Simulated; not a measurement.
The same group exchange along the group B, Al, In.

Program: an electronic-structure code. Geometries: PBE0-D4/def2-TZVP. ΔE: electronic, gas phase. CCSD(T)/CBS is the MP2 limit (def2-TZVPP, def2-QZVPP) plus CCSD(T) − MP2 in def2-TZVPP, frozen cores. This one scheme is used for every species. Functionals use def2-TZVPP. def2 core potentials past Kr. For In outer-core shells are correlated without core-valence functions, which leaves a few kJ/mol of doubt a bond. One conformer a species, not always the lowest.

| reaction | ωB97M-V (eV) | RPA@PBE/def2-TZVPP (eV) | HF/CBS(def2) (eV) | r2SCAN-D4 (eV) |
| --- | --- | --- | --- | --- |
| `COB(N)S` + `NS` → `NB(S)S` + `CON` | 1.71 | 1.58 | 1.88 | 1.65 |
| `C[O][Al]([NH2])[SH]` + `NS` → `[NH2][Al]([SH])[SH]` + `CON` | 1.35 | 1.25 | 1.49 | 1.30 |
| `C[O][In]([NH2])[SH]` + `NS` → `[NH2][In]([SH])[SH]` + `CON` | 0.42 | 0.39 | 0.42 | 0.41 |

Task: Give the CCSD(T)/CBS values in the same order. (Estimate.)

Result: Computed: 1.71, 1.37, 0.50 eV.

Largest T1 diagnostic: 0.015, for `C[O][In]([NH2])[SH]`.

Wall times of runs on species here: PBE0-D4/def2-TZVP vibrational analysis (8 runs), 9 s to 6.7 min each. They ran on 2 to 4 threads of various AMD EPYC and Arm Neoverse processors (where recorded). Some shared hosts; development build.
